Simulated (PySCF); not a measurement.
A mixed set of molecules.

All values: wB97X-D/def2-SVPD (PySCF) at GFN2-xTB geometries, gas phase, one conformer each. Core orbitals are frozen in the response; Δα² is half the sum of the squared differences of the principal polarisabilities.

(1) Rank by dipole moment, lowest first.
A. `[H]/[N:5]=[CH:4]\[CH:3]=[C:2](\[CH3:1])[C:6]([F:7])=[C:8]=[O:9]` with C2–C3–C4–N5 180°, C1–C2–C6–F7 0°
B. `[CH2:1]=[CH:2][C:3]#[C:4][C:5](=[CH2:6])[O:7][CH3:8]` with C4–C5–O7–C8 180°
C. `S` (hydrogen sulfide)
D. `[CH3:1][C:2]#[C:3]/[CH:4]=[C:5](/[CH3:6])[CH:7]=[O:8]` with C4–C5–C7–O8 180°
E. `[F:1][C:2]([F:3])=[C:4]([F:5])/[P:6]=[P:7]/[CH2:8][SiH3:9]` with C2–C4–P6–P7 -51°, P6–P7–C8–Si9 -93°
F. `[CH3:1][S:2][S:3][CH3:4]` with C1–S2–S3–C4 91°

(2) Rank by HOMO–LUMO gap, lowest first.
A. `[H]/N=C\C=C(\C)C(F)=C=O` (C6H6FNO)
B. `FC(=C(F)F)/P=P/C[SiH3]` (C3H5F3P2Si)
C. `S` (H2S)
D. `CSSC` (C2H6S2)
E. `C=CC#CC(=C)OC` (C7H8O)
F. `CC#C/C=C(/C)C=O` (C7H8O)

(3) Rank by HOMO energy, lowest first.
A. `CC#C/C=C(/C)C=O` (C7H8O)
B. `[H]/N=C\C=C(\C)C(F)=C=O` (C6H6FNO)
C. `S` (H2S)
D. `C=CC#CC(=C)OC` (C7H8O)

Answers

(1) B (0.82 D), C (1.10 D), F (2.14 D), E (2.94 D), A (3.23 D), D (3.79 D).

(2) B (7.33 eV), A (7.62 eV), F (8.34 eV), E (8.50 eV), D (9.98 eV), C (11.22 eV).

(3) C (-9.48 eV), A (-8.75 eV), B (-8.36 eV), D (-8.14 eV).

All values together:

| SMILES | formula | μ (D) | HOMO (eV) | LUMO (eV) | α (Å³) | Δα (Å³) | electrons | α per electron (Å³) |
| --- | --- | --- | --- | --- | --- | --- | --- | --- |
| C=CC#CC(=C)OC | C7H8O | 0.82 | -8.14 | 0.37 | 14.66 | 12.65 | 58 | 0.253 |
| S | H2S | 1.10 | -9.48 | 1.73 | 3.55 | 0.16 | 18 | 0.197 |
| CC#C/C=C(/C)C=O | C7H8O | 3.79 | -8.75 | -0.41 | 14.11 | 12.13 | 58 | 0.243 |
| [H]/N=C\C=C(\C)C(F)=C=O | C6H6FNO | 3.23 | -8.36 | -0.73 | 13.27 | 8.75 | 66 | 0.201 |
| CSSC | C2H6S2 | 2.14 | -8.67 | 1.31 | 10.09 | 3.64 | 50 | 0.202 |
| FC(F)=C(F)/P=P/C[SiH3] | C3H5F3P2Si | 2.94 | -8.69 | -1.36 | 17.90 | 9.53 | 94 | 0.190 |

Conformers: `[CH2:1]=[CH:2][C:3]#[C:4][C:5](=[CH2:6])[O:7][CH3:8]` with C4–C5–O7–C8 180°; `[CH3:1][C:2]#[C:3]/[CH:4]=[C:5](/[CH3:6])[CH:7]=[O:8]` with C4–C5–C7–O8 180°; `[H]/[N:5]=[CH:4]\[CH:3]=[C:2](\[CH3:1])[C:6]([F:7])=[C:8]=[O:9]` with C2–C3–C4–N5 180°, C1–C2–C6–F7 0°; `[CH3:1][S:2][S:3][CH3:4]` with C1–S2–S3–C4 91°; `[F:1][C:2]([F:3])=[C:4]([F:5])/[P:6]=[P:7]/[CH2:8][SiH3:9]` with C2–C4–P6–P7 -51°, P6–P7–C8–Si9 -93°.

Task: How closely does the mean polarisability follow the number of electrons in this set?

Result: The correlation coefficient is 0.95; α per electron runs from 0.190 to 0.253 Å³.

Cost: 6 timed runs behind this (TDDFT wB97X-D/def2-SVPD; inputs of 3 to 16 atoms) took 0.7 s to 3.4 min of wall time each (median 54 s), on one thread of various Arm Neoverse and Intel Xeon processors (where recorded). Some hosts were shared, so the times are rough.
